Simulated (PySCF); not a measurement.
The multiplicity was assumed; other spin states weren't computed.

Cartesian coordinates (Å):
```xyz
18

Mn     0.0002    -0.0003     0.0385
O      0.0090    -0.0164     1.6419
N      2.0541     0.0010    -0.1247
H      2.4278    -0.5343     0.6713
H      2.4709    -0.3986    -0.9768
H      2.4858     0.9282    -0.0240
N      0.0003     2.0558    -0.0999
H      0.4419     2.4805    -0.9269
H     -0.9300     2.4889    -0.0424
H      0.4973     2.4197     0.7251
N     -2.0553     0.0013    -0.1020
H     -2.4815     0.4155    -0.9423
H     -2.4858    -0.9277    -0.0124
H     -2.4204     0.5225     0.7073
N     -0.0016    -2.0534    -0.1410
H     -0.4534    -2.4615    -0.9708
H      0.9293    -2.4874    -0.1037
H     -0.4885    -2.4337     0.6826
```
Charge +2, spin multiplicity 4.

**Question.** What is the computed highest occupied spin orbital, spin population on the central atom (Mulliken), charge on the central atom (meta-Löwdin), total energy and charge on the central atom (Mulliken) (PySCF with PBE0-D3(BJ)/def2-TZVP // r2SCAN-D4/def2-SVP)?

**Answer.** 
```
Quantity                                                Value
----------------------------------------------  -------------
highest occupied spin orbital                       -16.09 eV
spin population on the central atom (Mulliken)           2.66
charge on the central atom (meta-Löwdin)               1.32 e
total energy                                    -1451.5200 Ha
charge on the central atom (Mulliken)                  0.63 e
```
